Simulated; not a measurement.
All-electron atom: H I in 1s1. Calculated with a radial shooting solver on a logarithmic mesh with Libxc functionals: non-relativistic Kohn-Sham, PBE, spin-polarised, spherical densities, point nucleus; open shells are filled with parallel spins first.

Radial electron density D(r) = 4 pi r^2 rho(r):

r (bohr),D(r) (e/bohr)
0.09226,0.02911
0.09995,0.03362
0.1074,0.03824
0.1164,0.04406
0.125,0.04998
0.1355,0.05740
0.1467,0.06581
0.1577,0.07431
0.1708,0.08487
0.1836,0.09547
0.1989,0.1086
0.2137,0.1216
0.2315,0.1375
0.2488,0.1532
0.2695,0.1723
0.2896,0.1908
0.3138,0.2131
0.3372,0.2344
0.3653,0.2595
0.3957,0.2860
0.4252,0.3107
0.4606,0.3389
0.495,0.3645
0.5363,0.3928
0.5763,0.4177
0.6243,0.4440
0.6709,0.4658
0.7268,0.4874
0.781,0.5036
0.8461,0.5173
0.9166,0.5256
0.985,0.5281
1.067,0.5245
1.147,0.5155
1.242,0.4988
1.335,0.4780
1.446,0.4489
1.554,0.4179
1.684,0.3792
1.809,0.3416
1.96,0.2982
2.106,0.2589
2.282,0.2164
2.472,0.1764
2.656,0.1435
2.877,0.1111
3.092,0.08602
3.35,0.06282
3.6,0.04596
3.9,0.03134
4.191,0.02144
4.54,0.01347
4.879,0.008502
5.285,0.004849
5.68,0.002787
6.153,0.001421

D(r) has 1 maximum, at r = 0.985 bohr.

Time and hardware: the calculation behind this took 0.04 s (wall time) on one thread (processor not recorded).
